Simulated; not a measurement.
Reaction (substitution at a C–Ge bond): `[CH3][Ge]([CH3])([CH3])[Br]` + `N=C(O)F` → `C/N=C(/O)F` + `[CH3][GeH]([CH3])[Br]`

Calculated with an electronic-structure code (gas phase, PBE0-D4/def2-TZVP geometries, no zero-point term in ΔE). CBS: MP2 limit from def2 TZ/QZ plus the TZ coupled-cluster correction, frozen cores. Functionals use def2-TZVPP. For Br, Ge outer-core shells are correlated without core-valence functions, which leaves a few kJ/mol of doubt a bond. Scalar relativity is left out up to krypton. Each species was taken in one conformer, which may not be the lowest.

CCSD(T)/CBS gives +0.74 eV.

(1) Another level gave +0.74 eV. Which?
A. CCSD/def2-TZVPP
B. MP2/def2-TZVPP
C. B2PLYP/def2-TZVPP
D. PBE/def2-TZVPP

Largest T1 diagnostic among the species: 0.013.

## Answers

(1) A. CCSD/def2-TZVPP 0.74, PBE 0.64, MP2/def2-TZVPP 0.80, B2PLYP 0.69 eV.

In def2-TZVPP, CCSD(T) changes the Hartree–Fock value by +0.12 eV (the triples alone add +0.01 eV) and MP2 changes it by +0.17 eV. The D4 term adds +0.05 eV with B3LYP and +0.03 eV with PBE0; it sums over pairs of atoms, weighted by their polarisabilities, and B3LYP, whose exchange is more repulsive, gets the larger term.

B3LYP here is the variant with VWN-RPA as its local correlation; programs differ in this.

CCSD(T)/CBS has its own doubt, a few kJ/mol and more with outer-core shells, so smaller differences from it don't rank the levels.

Wall-clock times of runs on species here (6 to 14 atoms): PBE0-D4/def2-TZVPP single point (4 runs), 1.2 to 7 s each on 2 to 4 threads, plus one NVIDIA H100 GPU for one of the runs; PBE0-D4/def2-TZVP vibrational analysis (3 runs), 36 to 88 s each on 2 to 4 threads, plus one NVIDIA H100 GPU for one of the runs. They ran on AMD EPYC 7R13 or Arm Neoverse V2 (where recorded). Some hosts and some GPUs were shared with other jobs. The program was a development build.
